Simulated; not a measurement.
Values are calculated unless marked as measured or tabulated.
All-electron atom: Fr75+ in [Ne] 3s2. Level of theory: Dirac Kohn-Sham, exchange-only PBE, spin-unpolarised, spherical densities, finite nucleus; Fermi nuclear charge, rms radius 5.6951 fm (a radial shooting solver on a logarithmic mesh with Libxc functionals).

Unscreened Slater integrals over Kohn-Sham orbitals (cm^-1). Large and small components are both included. Empty in this configuration: 3p1/2.

| integral | value |
|---|---|
| F0(3s1/2,3s1/2) | 1337500 |
| F0(3s1/2,2p3/2) | 1739100 |
| G1(3s1/2,2p3/2) | 182580 |
| F0(3s1/2,2p1/2) | 1796900 |
| G1(3s1/2,2p1/2) | 187520 |
| F0(3s1/2,2s1/2) | 1734000 |
| G0(3s1/2,2s1/2) | 172930 |
| F0(3s1/2,3p1/2) | 1383000 |
| G1(3s1/2,3p1/2) | 839250 |
| F0(2p3/2,2p3/2) | 3409800 |
| F2(2p3/2,2p3/2) | 1622400 |
| F0(2p3/2,2p1/2) | 3687300 |
| G2(2p3/2,2p1/2) | 1551200 |
| F0(2p3/2,2s1/2) | 3317400 |
| G1(2p3/2,2s1/2) | 1879200 |
| F0(2p3/2,3p1/2) | 1869600 |
| G2(2p3/2,3p1/2) | 209750 |
| F0(2p1/2,2p1/2) | 4073700 |
| F0(2p1/2,2s1/2) | 3578500 |
| G1(2p1/2,2s1/2) | 1791800 |
| F0(2p1/2,3p1/2) | 1946200 |
| G0(2p1/2,3p1/2) | 236980 |
| F0(2s1/2,2s1/2) | 3285900 |
| F0(2s1/2,3p1/2) | 1853000 |
| G1(2s1/2,3p1/2) | 163940 |
| F0(3p1/2,3p1/2) | 1441400 |

Run time: the run behind this took 0.05 s of wall time on one thread (processor not recorded).
